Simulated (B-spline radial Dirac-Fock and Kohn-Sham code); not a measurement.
Run log: Pu

ΔSCF core binding energies without Breit or QED terms, calculated with an atomic code on a B-spline grid.

Input (task.json):

```json
{"items": [{"Z": 94, "q": 0, "cfg": [[1, 0, 2], [2, 0, 2], [2, 1, 6], [3, 0, 2], [3, 1, 6], [3, 2, 10], [4, 0, 2], [4, 1, 6], [4, 2, 10], [4, 3, 14], [5, 0, 2], [5, 1, 6], [5, 2, 10], [5, 3, 6], [6, 0, 2], [6, 1, 6], [7, 0, 2]], "A": 244, "rrms": 5.8948, "do": "settings", "holes": ["K", "L3", "M5"],
  "settings": [{"rel": "dirac", "method": "hf", "nuc": "fermi", "radius_factor": 1.0, "rmax": 45.0, "h": 0.3, "order": 8, "points": 10, "c_factor": 1.5, "maxit": 60, "damp": 0.5, "ndamp": 3, "tol": 1e-08}]}]}
```

Command: `python xray2_run.py task.json out`

Ground-state iterations:

```
iter   energy (Ha)        error
   1   -27995.47317683  3.61e+00
   2   -28002.05812508  5.83e-01
   3   -28009.97400547  1.66e-01
   4   -28010.53893902  6.17e-02
   5   -28010.64336047  1.53e-02
   6   -28010.65241041  6.86e-03
   7   -28010.65377514  2.51e-03
   8   -28010.65421754  1.53e-03
   9   -28010.65431059  1.68e-04
  10   -28010.65431334  4.76e-05
  11   -28010.65431350  6.26e-06
  12   -28010.65431351  1.06e-06
  13   -28010.65431351  2.24e-07
```

The ground state converged in 13 iterations, with total energy -28010.65431 Ha, virial ratio 1.92644 and highest orbital energy -4.60 eV. ΔSCF binding energies: K (1s) 111987.7 eV, L3 (2p3/2) 18024.5 eV, M5 (3d5/2) 3853.6 eV.
